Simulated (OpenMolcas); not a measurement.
Cu4+ among 6 point charges of -2 e arranged as an octahedron (Oh).

```
Program             : OpenMolcas 26.06
Method              : CASSCF
Basis               : ANO-RCC-VDZP [5s4p2d1f]
Scalar Hamiltonian  : DKH2, point nucleus
Active space        : 7 electrons in 5 orbitals (3d)
State averaging     : 2S+1 = 4 even, 10 roots; 2S+1 = 2 even, 40 roots
Spin-orbit coupling : RASSI with atomic mean-field integrals over the reference wave functions
```

All point charges move together. At R = 1.95 Å |10Dq| is 2092 cm-1, and at R = 2.13 Å it is 1379 cm-1.

Problem. A third run gives 1083 cm-1. What distance was it run at?

Solution. With a power law R^-n the two known points give n = -ln(1379 / 2092) / ln(2.13 / 1.95) = 4.72. Then R = 1.95 × (2092 / 1083)^(1/4.72) = 2.242 Å. The run was at 2.24 Å, so the estimate is off by +0.002 Å.

An orbital triplet at a regular site is open to Jahn-Teller coupling, which can distort the site and quench the lowest spin-orbit gaps and is left out. Without dynamic correlation the repulsion within the d shell is too large (B by tens of per cent), so at a given field states of lower spin stand too high. Point charges give a weaker field than real ligands, and real ions of this kind are often low spin; the high spin found here belongs to the model. The ground term spreads over less than 5000 cm-1, several times less than with real ligands, so orbital moments are less quenched and χT lies further from the spin-only value than at real sites. This field is weak: 10Dq is about 2092 cm-1, while octahedral complexes of 3d ions of charge 3 and more, computed by the same method with explicit ligands, had a median near 15000 cm-1. Ground spin and moment need not be those of a real site (figures for R = 1.95; the like holds for R = 2.13, R = 2.24). This is an electrostatic model: the charges have no orbitals. No measured value stands beside these numbers.

Run times: 3 timed runs behind this took 9.9 to 11 s of wall time each, on one thread of Arm Neoverse V1. Launch command: `OMP_NUM_THREADS=1 MOLCAS_MEM=1689 MOLCAS_PROJECT=a pymolcas a.inp > a.log`. The hosts were shared, so the times are rough.
